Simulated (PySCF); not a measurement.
Ligand exchange on a metal centre used in film growth or etching (Zr Cl-OCH3). Isolated molecules, 0 K electronic values unless said otherwise. One relaxed conformer stands for each flexible species; it need not be the lowest.

Level of theory: PySCF 2.14.0 with PBE-D3(BJ)/def2-TZVP // r2SCAN-D4/def2-SVP. All candidates: neutral, multiplicity 1. 

| Item | Result |
|---|---|
| HOMO | -8.34 eV |
| LUMO | -3.52 eV |
| HOMO–LUMO gap | 4.82 eV |

### Question
Name which member has these values.
(A) [Zr(Cl)4]
(B) [Zr(OCH3)4]
(C) [Zr(Cl)2(OCH3)2]
(D) [Zr(Cl)3(OCH3)]

### Answer
A, [Zr(Cl)4]. The others give [Zr(Cl)3(OCH3)]: -7.71 eV, -2.69 eV, 5.02 eV; [Zr(OCH3)4]: -6.01 eV, -0.53 eV, 5.47 eV; [Zr(Cl)2(OCH3)2]: -7.10 eV, -1.95 eV, 5.15 eV
